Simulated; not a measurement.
Values are calculated unless marked as measured or tabulated.
N I, 7 electrons, occupied as [He] 2s2 2p3 (the NIST ground configuration). Level of theory: non-relativistic Kohn-Sham, LDA (Slater exchange, Perdew-Wang correlation), spin-polarised, spherical densities, point nucleus; open shells are filled with parallel spins first (a radial shooting solver on a logarithmic mesh with Libxc functionals).

Normalised radial functions P(r) = r R(r), r in bohr:

```
   r/bohr * 1s up, o 1s down, + 2s down (the largest magnitude, 1.86, reaches the edge; | marks zero, & curves that meet)
  0.02354                             | +       &
  0.03268                             |  +         &
  0.04537                             |   +            &
  0.06248                             |   +               *o
  0.08673                             |    +                  &
   0.1204                             |    +                     &
   0.1671                             |    +                     &
   0.2302                             |  +                    &
   0.3195                             +                  &
   0.4435                         +   |           &
   0.6108                    +        |     &
   0.8479                 +           | &
    1.177                 +           &
    1.634                   +         &
     2.25                       +     &
    3.124                          +  &
    4.336                            +&
    5.972                             &
```

1s up: eigenvalue -380.83 eV, 0 radial nodes, <r> = 0.232 bohr, 90 % of the charge inside 0.416 bohr. 1s down: eigenvalue -379.06 eV, 0 radial nodes, <r> = 0.231 bohr, 90 % of the charge inside 0.414 bohr. 2s down: eigenvalue -15.278 eV, 1 radial node at r = 0.320 bohr, <r> = 1.38 bohr, 90 % of the charge inside 2.25 bohr.

Run time: the run behind this took 0.09 s of wall time on one thread of Arm Neoverse N1. The host was shared with other jobs, which can slow a run.
